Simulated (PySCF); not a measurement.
Al2(mu-Br)2(H)4 (Al2Br2H4), SMILES [AlH2][Br].[AlH2][Br] (of the two monomers; the molecule is their bridged dimer), neutral, multiplicity 1.

Geometry: PBE0-D3(BJ)/def2-SVP. The isomer is the one that the SMILES or the coordinates give; other isomers of the formula were not compared.

Calculation: PBE/def2-TZVP (PySCF).

Gas-phase values at a fixed geometry.

```json
{
 "total_energy": "-5634.66262 hartree",
 "point_group": "C2v",
 "highest_occupied_level": "-6.99 eV",
 "lowest_empty_level": "-1.79 eV",
 "orbital_gap": "5.19 eV",
 "dipole_moment": "0.01 D",
 "quadrupole, principal values (traceless, Buckingham form, about the centre of nuclear charge)": "-6.23, -0.30, 6.53 D·Å",
 "mean_static_polarisability": "96.1 bohr³ (14.25 Å³)",
 "polarisability_principal_values": "80.3, 99.4, 108.8 bohr³"
}
```
